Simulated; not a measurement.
Reactions of C2H9FSi2, SMILES `C[SiH2][SiH](C)F`.

Program: an electronic-structure code. Geometries: PBE0-D4/def2-TZVP. ΔE: electronic, gas phase. CCSD(T)/CBS adds triple-zeta CCSD(T) − MP2 to the extrapolated MP2 energy (def2 sets, frozen cores). This one scheme is used for every species. Double bonds are as drawn, so ΔE can hold a change between cis and trans. Functionals use def2-TZVPP. Triplets are unrestricted, without spin–orbit coupling. One conformer a species, not always the lowest.

```tsv
reaction	r2SCAN-D4 (eV)	CCSD/CBS(def2) (eV)	B2PLYP (eV)	CCSD(T)/CBS(def2) (eV)
`C[SiH2][SiH](C)F` → `C[SiH2][SiH2]F` + `[CH2]` (triplet)	4.83	4.91	4.92	5.03
`C[SiH2][SiH](C)F` → `C[SiH2]C` + `F[SiH]`	2.32	2.05	1.99	2.08
`C[SiH2][SiH](C)F` + `FCCCl` → `C[SiH2]CCCl` + `C[SiH](F)F`	-2.51	-2.62	-2.56	-2.61
`C[SiH2][SiH](C)F` + HCl → `C[SiH2][SiH](F)Cl` + CH₄	-1.16	-1.12	-1.15	-1.12
`C[SiH2][SiH](C)F` + `OC(O)[SiH2][SiH3]` → `C[SiH2][SiH](F)[SiH3]` + `C[SiH2]C(O)O`	0.08	0.08	0.08	0.08
`C[SiH2][SiH](C)F` + `BCB(C)O` → `C[SiH2][SiH](O)F` + `BCB(C)C`	0.36	0.30	0.34	0.32
`C[SiH2][SiH](C)F` + H–F → `C[SiH2][SiH](F)F` + CH₄	-1.58	-1.54	-1.63	-1.52
`C[SiH2][SiH](C)F` + `N[SiH](O)O` → `C[SiH](F)N[SiH](O)O` + `C[SiH3]`	-0.94	-0.98	-0.98	-0.97
`C[SiH2][SiH](C)F` + H₂S → `C[SiH](F)[SiH2]S` + CH₄	-0.69	-0.65	-0.66	-0.66
`C[SiH2][SiH](C)F` + `[SiH3]/C=C\CCl` → `C[SiH2]/C=C/[SiH3]` + `C[SiH](F)CCl`	-0.39	-0.45	-0.44	-0.44
```

Largest T1 diagnostic: 0.015, for `F[SiH]`.

Wall times of runs on species here (2 to 15 atoms): PBE0-D4/def2-TZVPP single point (27 runs), 0.15 to 6 s each on 2 to 4 threads, plus one NVIDIA H100 GPU for 2 of the runs; PBE0-D4/def2-TZVP vibrational analysis (17 runs), 1.2 s to 4.6 min each on 2 to 4 threads. They ran on various AMD EPYC, Arm Neoverse and Intel Xeon processors (where recorded). Some hosts and some GPUs were shared with other jobs. The program was a development build.
